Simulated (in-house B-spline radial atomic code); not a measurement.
Inner levels of hassium as electrons are removed. A shift is the extra binding of the orbital against the neutral atom ([Rn] 5f14 6d6 7s2). The density at the nucleus is averaged over the nuclear charge. Computed with a B-spline radial code for spherical atoms: Dirac-Hartree-Fock, average of the configuration, finite nuclei.

| ion | configuration | shift of 4p3/2 (eV) | shift of 4p1/2 (eV) | shift of 2s1/2 (eV) | radius of 4p3/2 (bohr) | radius of 4p1/2 (bohr) | radius of 2s1/2 (bohr) | Σ<r²> (bohr²) | change of density at nucleus (bohr⁻³) |
| --- | --- | --- | --- | --- | --- | --- | --- | --- | --- |
| Hs65+ | [Kr] 4d7 | 3239.65 | 3359.4 | 3855.65 | 0.25687 | 0.22508 | 0.04316 | 1.3266 | -31600.6 |
| Hs66+ | [Kr] 4d6 | 3327.74 | 3452.77 | 3984.94 | 0.25596 | 0.22441 | 0.043155 | 1.2474 | -27539.2 |
| Hs67+ | [Kr] 4d5 | 3416.39 | 3546.74 | 4115.39 | 0.25507 | 0.22374 | 0.04315 | 1.1696 | -23418.8 |
| Hs68+ | [Kr] 4d4 | 3505.6 | 3641.3 | 4247.02 | 0.25417 | 0.22307 | 0.043146 | 1.0931 | -19238.5 |
| Hs69+ | [Kr] 4d3 | 3595.36 | 3736.45 | 4379.82 | 0.25329 | 0.2224 | 0.043141 | 1.0179 | -14999.4 |
| Hs70+ | [Kr] 4d2 | 3685.68 | 3832.19 | 4513.79 | 0.25241 | 0.22174 | 0.043135 | 0.94397 | -10700.8 |
| Hs71+ | [Kr] 4d1 | 3776.57 | 3928.52 | 4648.93 | 0.25153 | 0.22107 | 0.04313 | 0.87129 | -6342.7 |
| Hs72+ | [Ar] 3d10 4s2 4p6 | 3868.01 | 4025.44 | 4785.23 | 0.25066 | 0.22041 | 0.043125 | 0.79982 | -1924.9 |
| Hs73+ | [Ar] 3d10 4s2 4p5 | 3962.53 | 4124.8 | 4924.69 | 0.24962 | 0.21966 | 0.043117 | 0.7303 | -5629.2 |
| Hs74+ | [Ar] 3d10 4s2 4p4 | 4057.52 | 4224.66 | 5065.13 | 0.24873 | 0.21899 | 0.043108 | 0.66169 | -9416.1 |
| Hs75+ | [Ar] 3d10 4s2 4p3 | 4152.99 | 4325.04 | 5206.53 | 0.24784 | 0.21832 | 0.043099 | 0.594 | -13287.4 |
| Hs76+ | [Ar] 3d10 4s2 4p2 | 4248.96 | 4425.94 | 5348.92 | 0.24696 | 0.21766 | 0.043091 | 0.52719 | -17244 |

Run times: 13 timed runs behind this took 0.45 to 2 s of wall time each (median 0.7 s), on one thread (processor not recorded).
